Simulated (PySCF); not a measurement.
Ground-state electric properties of a mixed set of molecules.

All values: CAM-B3LYP/def2-SVPD (PySCF) at PBE0-D3(BJ)/def2-SVP geometries, gas phase, one conformer each. Core orbitals are frozen in the response; Δα² is half the sum of the squared differences of the principal polarisabilities. The calculation is non-relativistic, for germanium too. Dipoles and anisotropies that the point group forbids are given as zero.

Question: Rank by polarisability anisotropy Δα, highest first.
A. `[CH2:1]=[CH:2][SiH2:3][C:4]([NH2:5])=[O:6]` with C1–C2–Si3–C4 -102°, C2–Si3–C4–N5 13°, Si3–C4–N5–H 0° and 178°
B. `[CH3:1][Si@@H:2]1[CH2:3][CH2:4][CH2:5][Si@@H:6]1[PH2:7]` with C5–Si6–P7–H -179° and 87°, C1–Si2–C3–C4 -90°, Si2–C3–C4–C5 -53°, C3–C4–C5–Si6 54°, C4–C5–Si6–P7 81°
C. `[CH3:1][C:2]#[C:3][SiH2:4][NH2:5]` with C3–Si4–N5–H -68° and 69°
D. `[CH2:1]=[CH:2][P@:3](=[O:4])([OH:5])[C:6]#[C:7][CH3:8]` with C1–C2–P3–O4 -5°, C2–P3–O5–H 137°
E. `[CH3:1][NH:2][GeH2:3][CH2:4][GeH3:5]` with C1–N2–Ge3–C4 -71°, N2–Ge3–C4–Ge5 -39°
F. `[cH:1]1[cH:2][s:3][c:4](-[c:5]2[cH:6][cH:7][cH:8][s:9]2)[cH:10]1` with S3–C4–C5–C6 0°

Answer: F (14.99 Å³), D (6.90 Å³), C (6.32 Å³), A (4.40 Å³), B (3.49 Å³), E (2.75 Å³).

Question: Rank by HOMO energy, lowest first.
A. `[GeH2]([CH2][GeH3])[NH]C`
B. `CC#C[SiH2]N`
C. `C=C[P@](=O)(O)C#CC`
D. `c1csc(-c2cccs2)c1`
E. `C=C[SiH2]C(N)=O`

Answer: C (-9.27 eV), B (-8.75 eV), E (-8.35 eV), A (-7.99 eV), D (-7.13 eV).

Question: Rank by mean static polarisability, lowest first.
A. `C[Si@@H]1CCC[Si@@H]1P`
B. `CC#C[SiH2]N`
C. `C([SiH2]C(N)=O)=C`
D. `C[NH][GeH2][CH2][GeH3]`
E. `c1(cccs1)-c1sccc1`
F. `C=C[P@](=O)(O)C#CC`

Answer: B (10.72 Å³), C (11.37 Å³), F (13.43 Å³), D (14.17 Å³), A (19.08 Å³), E (19.62 Å³).

All values together:

| SMILES | formula | μ (D) | HOMO (eV) | LUMO (eV) | α (Å³) | Δα (Å³) | electrons | α per electron (Å³) | ΔSCF removal energy (eV) |
| --- | --- | --- | --- | --- | --- | --- | --- | --- | --- |
| C=C[SiH2]C(N)=O | C3H7NOSi | 4.51 | -8.35 | 0.17 | 11.37 | 4.40 | 54 | 0.210 | – |
| C=C[P@](=O)(O)C#CC | C5H7O2P | 3.54 | -9.27 | 0.01 | 13.43 | 6.90 | 68 | 0.198 | 10.01 |
| C[NH][GeH2][CH2][GeH3] | C2H11Ge2N | 1.00 | -7.99 | 0.96 | 14.17 | 2.75 | 94 | 0.151 | 8.67 |
| C=C[SiH2]C(=O)O | C3H6O2Si | 1.22 | -9.26 | 0.27 | 10.62 | 4.23 | 54 | 0.197 | – |
| CC#C[SiH2]N | C3H7NSi | 2.22 | -8.75 | 0.87 | 10.72 | 6.32 | 46 | 0.233 | 9.57 |
| C[Si@@H]1CCC[Si@@H]1P | C4H13PSi2 | 0.68 | -8.34 | 0.90 | 19.08 | 3.49 | 80 | 0.238 | 8.93 |
| c1csc(-c2cccs2)c1 | C8H6S2 | 0.00 | -7.13 | -0.49 | 19.62 | 14.99 | 86 | 0.228 | 7.68 |

Conformers: `[CH2:1]=[CH:2][SiH2:3][C:4]([NH2:5])=[O:6]` with C1–C2–Si3–C4 -102°, C2–Si3–C4–N5 13°, Si3–C4–N5–H 0° and 178°; `[CH2:1]=[CH:2][P@:3](=[O:4])([OH:5])[C:6]#[C:7][CH3:8]` with C1–C2–P3–O4 -5°, C2–P3–O5–H 137°; `[CH3:1][NH:2][GeH2:3][CH2:4][GeH3:5]` with C1–N2–Ge3–C4 -71°, N2–Ge3–C4–Ge5 -39°; `[CH2:1]=[CH:2][SiH2:3][C:4](=[O:5])[OH:6]` with C1–C2–Si3–C4 128°, C2–Si3–C4–O5 17°, Si3–C4–O6–H -178°; `[CH3:1][C:2]#[C:3][SiH2:4][NH2:5]` with C3–Si4–N5–H -68° and 69°; `[CH3:1][Si@@H:2]1[CH2:3][CH2:4][CH2:5][Si@@H:6]1[PH2:7]` with C5–Si6–P7–H -179° and 87°, C1–Si2–C3–C4 -90°, Si2–C3–C4–C5 -53°, C3–C4–C5–Si6 54°, C4–C5–Si6–P7 81°; `[cH:1]1[cH:2][s:3][c:4](-[c:5]2[cH:6][cH:7][cH:8][s:9]2)[cH:10]1` with S3–C4–C5–C6 0°.

A dash marks a removal energy that wasn't run or isn't settled.

By how much does the ΔSCF value exceed −ε(HOMO) over the species that have both?

By 0.55 to 0.82 eV, 0.67 eV on average, over 5 species.

Run times: 7 timed runs behind this (TDDFT CAM-B3LYP/def2-SVPD; inputs of 12 to 20 atoms) needed 22 s to 12 min of wall time each (median 2.5 min), on one thread of Arm Neoverse V1 or Intel Xeon at 2.5 GHz (where recorded). Some hosts were shared with other jobs, which can slow a run.
